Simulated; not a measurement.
Basis sets compared for [Cu(C2H2)2]+ (C4H4Cu⁺). Charge 1, multiplicity 1. Geometry B3LYP-D4/def2-SVP. The program on 4 threads of INTEL XEON PLATINUM 8581C on a shared host; times are rough, and most runs start from earlier orbitals.

```xyz
9

Cu    0.000    0.000    0.000
C     0.205   -0.816    1.930
C    -0.602   -1.519    1.327
H     0.890   -0.308    2.598
H    -1.322   -2.234    0.947
C     0.654    0.809   -1.830
C    -0.257    1.526   -1.427
H     1.465    0.288   -2.325
H    -1.033    2.254   -1.220
```

The 6-31G sets use Cartesian d functions.

```csv
level,functions,energy (Eh),HOMO (eV),LUMO (eV),wall time
HF/STO-3G,42,-1771.6715,-8.86,-2.77,0.15 s
HF/6-31G,73,-1792.0377,-16.57,-2.36,0.3 s
PBE-D4/def2-SVP,107,-1794.1928,-12.00,-7.07,0.55 s
PBE0-D4/def2-SVP,107,-1794.2031,-13.62,-6.00,0.75 s
```

Task: Estimate the rows for PBE-D4/def2-TZVP, PBE0-D4/def2-TZVP.

Result: 
```json
{"level": "PBE-D4/def2-TZVP", "functions": "193", "energy (Eh)": "-1794.6137", "HOMO (eV)": "-11.95", "LUMO (eV)": "-7.13", "wall time": "1 s"}
{"level": "PBE0-D4/def2-TZVP", "functions": "193", "energy (Eh)": "-1794.6142", "HOMO (eV)": "-13.53", "LUMO (eV)": "-6.06", "wall time": "1.4 s"}
```

Hardware used for the timed runs behind this: 4 threads of Intel Xeon Platinum 8581C. The machines were shared with other jobs. The program was a development build.
